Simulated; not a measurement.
Harmonic frequencies (cm⁻¹) at PBE0-D4/def2-TZVP from the program: 63, 80, 104, 153, 191, 201, 260, 297, 426, 482, 484, 694, 736, 781, 872, 874, 917, 2178, 2194, 2195, 3873.

Each molecule was computed in one conformer, which needn't be the lowest.

(1) Which molecule is it?
A. `[CH3][Ge]([NH2])([Cl])[Cl]`
B. `[CH3][GeH]([Cl])[SeH]`
C. `C[O][GeH3]`
D. `[OH][Ge]([F])([Cl])[GeH3]`

Answers

(1) D.

Wall-clock times of runs on species here: PBE0-D4/def2-TZVP vibrational analysis (4 runs), 64 s to 2.9 min each. They ran on 2 to 4 threads of various AMD EPYC and Arm Neoverse processors (where recorded), plus one NVIDIA H100 GPU for one of the runs. Some shared hosts and GPUs; development build.
